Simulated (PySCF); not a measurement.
## How methods differ on the ionisation energy of Rn⁵⁷⁺

Rn⁵⁷⁺ [Ar] 3d10 4s1 (2S) → Rn⁵⁸⁺ [Ar] 3d10 (1S), as a difference of total energies. All numbers are calculated (PySCF 2.14, the spin-free X2C one-electron Hamiltonian (Gaussian nucleus), in an uncontracted even-tempered set (18 s from 8.3 bohr⁻², ratio 2.5; 14 p from 11 bohr⁻², ratio 2.5; 7 d from 19 bohr⁻², ratio 2.5; 4 f from 48 bohr⁻², ratio 2.7; 4 g from 72 bohr⁻², ratio 2.7)). Correlated levels: outer shells: [Ne] frozen; virtual orbitals above 40 to 60 times the deepest correlated orbital energy dropped. The calculations carry no spin-orbit coupling.

```csv
method,ionisation energy (eV)
UHF,3768.5
LDA,3777.4
PBE,3779.3
PBE0,3776.8
r2SCAN,3771.6
B97-3,3774.2
TPSSh,3775.5
MP2 (outer shells),3770.1
SCS-MP2 (outer shells),3769.7
```

Breit and QED terms and the two-electron picture change are absent.

For comparison: 3777 ± 3 eV (semi-empirical (NIST evaluation); NIST Atomic Spectra Database, ionization energies).
